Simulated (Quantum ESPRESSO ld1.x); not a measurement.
The mean radii <r> (bohr) of the occupied orbitals of an atom or ion are listed with their occupations. Calculated with ld1.x of Quantum ESPRESSO 7.5: Dirac Kohn-Sham, relativistic LDA (MacDonald-Vosko exchange, VWN5 correlation), spin-unpolarised, spherical densities, point nucleus.

orbital  occ.      <r>
1s1/2       2  0.01327
2s1/2       2  0.05458
2p1/2       2  0.04409
2p3/2       4  0.05435
3s1/2       2   0.1365
3p1/2       2   0.1274
3p3/2       4   0.1434
3d3/2       3   0.1222

Name the element and its charge. Open shells, if any, fill j = l - 1/2 first.

Answer. Z = 94, plutonium, charge +73: Pu73+ in [Ar] 3d3. The 1s radius gives Z: for a bare nucleus <r> = (2 gamma + 1)/(2Z) with gamma = sqrt(1 - (Z/c)^2), 0.01306 bohr for Z = 94, and screening makes it slightly larger (0.01327 here). The occupations add up to 21, and the charge is Z minus that.

Cost: the run behind this took 0.88 s on one thread (processor not recorded).
